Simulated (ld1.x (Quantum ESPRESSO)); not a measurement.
Cutoff test, mendelevium (Md), RRKJ

mendelevium (Md), norm-conserving RRKJ (Kleinman–Bylander form), made with ld1.x (Quantum ESPRESSO) 7.5 (PBEsol, scalar-relativistic). Core [Xe] 4f14 5d10, reference 5f13 6s2 6p6 6d0 7s1.5 7p0.5. Waves: 6p (bound): rc 2.70 bohr; 6d (bound, empty): rc 3.05 bohr; 5f (bound): rc 1.45 bohr; 6s (bound): rc 1.15 bohr. Local part: the s channel. Core correction: a·sin(br)/r model core inside 0.95 bohr.

Occupied shells without a wave of their own: 7p, 7s. They enter only through the test configuration that unscreens the potential, and ld1.x also counts them in the model core charge.

The pseudo-atom Hamiltonian at the reference potential is diagonalised in spherical Bessel functions j_l(qr) that vanish at 20 bohr, with q² up to the cutoff. All-electron valence levels (Ry): 6p -1.9394, 7p -0.0919, 6d -0.0778, 5f -0.4749, 6s -4.6435, 7s -0.3497.

How do the lowest levels (Ry) of each channel move with the cutoff, and are there ghosts?

```csv
cutoff (Ry),p #1,p #2,p #3,d #1,f #1,s #1,s #2,s #3,Σ f·Δε (mRy)
8,-1.8489,-0.0865,0.0350,-0.0670,0.0786,-3.5757,-0.2575,-0.0085,10025.7
15,-1.9390,-0.0938,0.0322,-0.0777,0.0786,-4.0907,-0.2957,-0.0143,8394.5
21,-1.9394,-0.0938,0.0321,-0.0778,0.0786,-4.4528,-0.3318,-0.0194,7613.4
30,-1.9394,-0.0939,0.0321,-0.0778,0.0786,-4.5635,-0.3471,-0.0215,7368.7
45,-1.9394,-0.0940,0.0321,-0.0778,0.0785,-4.5784,-0.3490,-0.0218,7335.3
60,-1.9394,-0.0940,0.0321,-0.0778,0.0605,-4.6208,-0.3523,-0.0222,7011.3
80,-1.9394,-0.0940,0.0321,-0.0778,-0.4145,-4.6381,-0.3543,-0.0225,798.8
100,-1.9394,-0.0940,0.0321,-0.0778,-0.4734,-4.6389,-0.3545,-0.0225,30.9
140,-1.9394,-0.0940,0.0321,-0.0778,-0.4748,-4.6429,-0.3548,-0.0226,4.0
200,-1.9394,-0.0940,0.0321,-0.0778,-0.4750,-4.6434,-0.3548,-0.0226,0.7
260,-1.9394,-0.0940,0.0321,-0.0778,-0.4750,-4.6435,-0.3548,-0.0226,0.2
400,-1.9394,-0.0940,0.0321,-0.0778,-0.4750,-4.6436,-0.3548,-0.0226,0.0
```

Result: no extra level below or beside the all-electron valence levels (p, d, f, s tested); 10 mRy is reached at 140 Ry and 1 mRy at 200 Ry.

ld1.x takes every shell without a wave as core, so the model core holds the 7p, 7s electrons as well and exchange and correlation see them twice. This cancels in the reference configuration, but the file is broken for other ones, and its errors say nothing about a proper core correction. Its largest configuration-test error is -827 meV.

Timing: the run behind this took 3.4 s of wall time on one thread (processor not recorded).
